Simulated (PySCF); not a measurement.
CaF (SMILES [F][Ca]), doublet, geometry from GFN2-xTB (such geometries of metal compounds can be far from the true shape) (the spin is typed, not shown lowest); PBE0/def2-SVPD, IEF-PCM(water) (PySCF).

A correct input:

Here is a job for PySCF.
```python
from pyscf import gto, scf, dft, solvent

mol = gto.M(
    atom='''
Ca   -0.00000000   -0.00000000   -0.57519905
F     0.00000000    0.00000000    1.27822011
''',
    basis='def2-svpd',
    spin=1,
    verbose=3,
)

mf = dft.UKS(mol)
mf.xc = 'pbe0'
mf = mf.PCM()
mf.with_solvent.method = 'IEF-PCM'
mf.with_solvent.eps = 78.3553
mf.kernel()
```

It converges to -777.06544 Eh.

Edit:
```diff
 mf = mf.PCM()
-mf.with_solvent.method = 'IEF-PCM'
+mf.with_solvent.method = 'IEFPCM-SMD'
 mf.with_solvent.eps = 78.3553
```

Q: What happens when this is run?

A: The model's name is misspelt. The run stops with an error: `RuntimeError: Unknown implicit solvent model: IEFPCM-SMD`.

Edit:
```diff
 mf.xc = 'pbe0'
-mf = mf.PCM()
-mf.with_solvent.method = 'IEF-PCM'
-mf.with_solvent.eps = 78.3553
+mf.PCM()
 mf.kernel()
```

Q: What does the program do after this edit?

A: mf.PCM() returns a new object, which wasn't kept. The run ends without an error, but with the wrong result: -777.05579 Eh against -777.06544 Eh for the correct input (6.06 kcal/mol).

Edit:
```diff
 mf.with_solvent.method = 'IEF-PCM'
-mf.with_solvent.eps = 78.3553
+mf.with_solvent.eps = 1.78
 mf.kernel()
```

Q: What does the program do after this edit?

A: The optical dielectric constant of water was typed for the static one. The run ends without an error, but with the wrong result: -777.05903 Eh against -777.06544 Eh for the correct input (4.02 kcal/mol).
